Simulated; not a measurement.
Reaction (substitution at a C–C bond): `COCOC(C)=O` + `C[NH][ZnH]` → `C[N](C)[ZnH]` + `COCOC=O`

Computed with an electronic-structure code on PBE0-D4/def2-TZVP structures; ΔE is electronic, products minus reactants. CBS: MP2 limit from def2 TZ/QZ plus the TZ coupled-cluster correction, frozen cores. Functionals use def2-TZVPP. Scalar relativity is left out up to krypton. Each species was taken in one conformer, which may not be the lowest.

| level | ΔE (kJ/mol) | difference from CCSD(T)/CBS |
| --- | --- | --- |
| PBE-D4 | 56.3 | -5.6 |
| r2SCAN-D4 | 61.0 | -0.9 |
| PBE0-D4 | 60.4 | -1.5 |
| ωB97X-V | 61.4 | -0.5 |
| r2SCAN | 60.7 | -1.2 |
| HF/def2-TZVPP | 62.4 | 0.5 |
| CCSD/def2-TZVPP | 59.5 | -2.4 |
| CCSD(T)/def2-TZVPP | 58.8 | -3.1 |
| MP2/def2-QZVPP | 60.6 | -1.3 |
| CCSD/CBS(def2) | 62.6 | 0.7 |
| CCSD(T)/CBS | 61.9 | 0 |

Largest T1 diagnostic among the species: 0.015.

From PBE to PBE0 (25 % exact exchange), in def2-TZVPP and without D4, ΔE moves by +4.0 kJ/mol. In def2-TZVPP, CCSD(T) changes the Hartree–Fock value by −3.6 kJ/mol (the triples alone add −0.7 kJ/mol) and MP2 changes it by −3.6 kJ/mol.

CCSD(T)/CBS has its own doubt, a few kJ/mol, so smaller differences from it don't rank the levels.

Wall-clock times of runs on species here: CCSD(T)/def2-TZVPP single point (2 runs), 13 s to 4.1 min each. They ran on 2 to 4 threads of AMD EPYC 7R13 (where recorded), plus one NVIDIA H100 GPU for one of the runs. Some shared hosts and GPUs; development build.
